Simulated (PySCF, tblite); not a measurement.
Isomers of [C9H12P]+ (charge +1), one GFN2-xTB conformer each. Single-point energies are computed at PBE0/pcSseg-1 (PySCF, gas phase, no added dispersion term), electronic only.

Question: Rank them by PBE0/pcSseg-1 energy, lowest first (kJ/mol).
A. `[CH3:1][P@@H+:2]1[CH2:3][CH2:4][c:5]2[cH:6][cH:7][cH:8][cH:9][c:10]21` (charge +1) with C1–P2–C3–C4 -144°, P2–C3–C4–C5 25°, C3–C4–C5–C6 163°, C1–P2–C10–C9 -45°
B. `[CH3:1][CH2:2][P@@+:3]12[CH:4]=[CH:5][C@@H:6]([CH:7]=[CH:8]1)[CH:9]=[CH:10]2` (charge +1) with C1–C2–P3–C4 -60°
C. `[CH3:1][PH+:2]1[CH2:3][c:4]2[cH:5][cH:6][cH:7][cH:8][c:9]2[CH2:10]1` (charge +1) with C1–P2–C3–C4 -98°, P2–C3–C4–C5 166°, C8–C9–C10–P2 -166°, C1–P2–C10–C9 98°

Answer: A (0.0), C (7.1), B (219.7).

Neighbours under 21 kJ/mol apart (C[P@@H+]1CCc2ccccc21 and C[PH+]1Cc2ccccc2C1) can change places with a better method, another conformer or zero-point energy. GFN2-xTB itself gives, in the same order: 0.0, 1.5, 173.6. Both levels put the same isomer lowest; measured from each level's own lowest isomer, the values differ by up to 46.1 kJ/mol (CC[P+]12C=CC(C=C1)C=C2: 173.6 against 219.7).

Q: Which frontier levels and rotational constants go with these structures?

A: 
| SMILES | HOMO (eV, PBE0/pcSseg-1) | LUMO (eV) | A, B, C (MHz) |
| --- | --- | --- | --- |
| C[P@@H+]1CCc2ccccc21 | -11.25 | -5.10 | 2090, 975.1, 701.1 |
| C[PH+]1Cc2ccccc2C1 | -10.94 | -4.41 | 2584, 810.0, 698.8 |
| CC[P+]12C=CC(C=C1)C=C2 | -11.45 | -5.57 | 2326, 977.9, 951.5 |

Q: What happens when harmonic zero-point energies from GFN2-xTB frequencies are added?

A: 
```
                SMILES  ZPE (kJ/mol)  electronic (kJ/mol)  with ZPE (kJ/mol)
  C[P@@H+]1CCc2ccccc21         468.8                  0.0                0.0
    C[PH+]1Cc2ccccc2C1         466.6                  7.1                4.8
CC[P+]12C=CC(C=C1)C=C2         470.3                219.7              221.2
```

The zero-point energies span 3.7 kJ/mol. The order is unchanged.

Q: As an exercise, what shares would exp(−E/RT) give at 500 K from these electronic energies alone (no entropy, no degeneracies)?

A: RT = 4.157 kJ/mol: C[P@@H+]1CCc2ccccc21 84.5 %, C[PH+]1Cc2ccccc2C1 15.5 %, CC[P+]12C=CC(C=C1)C=C2 under 0.1 %.

Wall-clock times with 22 atoms in the input: PBE0/pcSseg-1 NMR shielding in PySCF (3 runs), 43 to 93 s each. They ran on one thread of various AMD EPYC and Arm Neoverse processors. The hosts were shared, so the times are rough.
